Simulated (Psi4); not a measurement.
Psi4 was given this input:
```
memory 2 GB

molecule {
0 1
  B    -0.00000000   -0.00000000   -1.22002676
  Cl    0.00000000    0.00000000    0.35883140
}

set basis sto-3g
set freeze_core true
set mp2_type conv
set scf_type pk
set puream true
set d_convergence 1e-8

energy('mp2')
print_variables()
```

**Question.** What does this run give for the total energy, MP2 correlation energy, number of basis functions, nuclear repulsion energy?

**Answer.** 
| Item | Result |
|---|---|
| total energy | -478.8651 Eh |
| MP2 correlation energy | -0.0395 Eh |
| number of basis functions | 14 |
| nuclear repulsion energy | 28.4890 Eh |
